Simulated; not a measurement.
Someone meant to run PBE0/6-31G run with an electronic-structure code on C₄H₁₀N (SMILES [CH2]CNCC), doublet, at a GFN2-xTB geometry.

The input:
Input:
```yaml
crystal:
  periodic: [false, false, false]
  atoms:
    - {symbol: C, position_ang: [-2.15482137, 0.29339323, 0.48279055]}
    - {symbol: C, position_ang: [-1.29160991, -0.81450785, 0.03983810]}
    - {symbol: N, position_ang: [-0.03253089, -0.31963028, -0.54737206]}
    - {symbol: C, position_ang: [0.96157458, 0.16326117, 0.39034031]}
    - {symbol: C, position_ang: [2.24256235, 0.51336571, -0.35709160]}
    - {symbol: H, position_ang: [-1.90397431, 0.84623795, 1.36912853]}
    - {symbol: H, position_ang: [-2.84054488, 0.74917402, -0.20670413]}
    - {symbol: H, position_ang: [-1.78078954, -1.41064441, -0.73531480]}
    - {symbol: H, position_ang: [-1.01255376, -1.47168993, 0.86845561]}
    - {symbol: H, position_ang: [-0.23896585, 0.39857822, -1.23667236]}
    - {symbol: H, position_ang: [1.15768304, -0.64664969, 1.09984773]}
    - {symbol: H, position_ang: [0.62685749, 1.04197185, 0.96515413]}
    - {symbol: H, position_ang: [3.02106345, 0.79843507, 0.34564283]}
    - {symbol: H, position_ang: [2.07134704, 1.34256564, -1.04046703]}
    - {symbol: H, position_ang: [2.58135954, -0.34364031, -0.93273010]}
basis:
  gaussian:
    orbitals: 6-31G
hamiltonian:
  xc: pbe0
```

The log (banner, timings and long lists left out):

```
Functional definition: PBE0
960 factors; integrals over basis functions are off by at most 2.3e-4 eV
mean field evaluation 1: about -5783.9901 eV, gradient 5.0e1 eV
mean field evaluation 2: about -5784.3668 eV, gradient 5.0e1 eV
mean field evaluation 4: about -5790.0817 eV, gradient 1.2e1 eV
mean field evaluation 8: about -5790.4494 eV, gradient 3.8e-1 eV
mean field evaluation 16: about -5790.4498 eV, gradient 8.5e-5 eV
mean field -5790.44981218 eV, -212.7951056897 hartree, gradient 8.4e-5 eV, S^2 0.750000; 0 other end points of the search recorded, 0 dependent functions left out
reference -5790.44983016 eV, -212.7951063504 hartree; 21, 20 occupied and 44, 45 virtual orbitals, 960 factors
Total energy: -5790.44983016 eV, -212.7951063504 hartree
```

Question: What went wrong, and how is it mended?

Answer: The magnetization block was left out for an open shell. The run ends without an error, but with the result of another method (restricted open-shell): -212.79511 Eh against -212.79644 Eh for the correct input (0.83 kcal/mol). Mend: spin_polarized with the unpaired electrons.
```diff
   xc: pbe0
+magnetization: {spin_polarized: true, initial_magnetization: 1}
```
